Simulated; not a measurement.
Input:

Input:
```yaml
crystal:
  periodic: [false, false, false]
  atoms:
    - {symbol: Sc, position_ang: [-0.30994329, 0.07106844, 0.42106332]}
    - {symbol: F, position_ang: [-1.47632638, -1.06257391, -0.25697906]}
    - {symbol: F, position_ang: [0.63434471, 1.20892081, -0.83371197]}
    - {symbol: F, position_ang: [1.56518269, -0.31217326, 0.10820995]}
basis:
  gaussian:
    orbitals: def2-SVPD
total_charge: 1
magnetization: {spin_polarized: true, initial_magnetization: 1}
correlation: {method: ccsd_t, electrons: outside_noble_gas}
```

Problem. Which total energy does the run end on?

Solution. -1058.23129 Eh (CCSD(T)/def2-SVPD). The basis has 103 functions. The UHF reference of this ScF3+ doublet (-1057.5656 Eh) is a saddle point with respect to orbital rotations. A stable UHF solution lies lower (-1057.5683 Eh) but gives a higher CCSD energy.

The spin state was set by rule; other spins were not relaxed.

The program attaches cautions to this result: other roots.
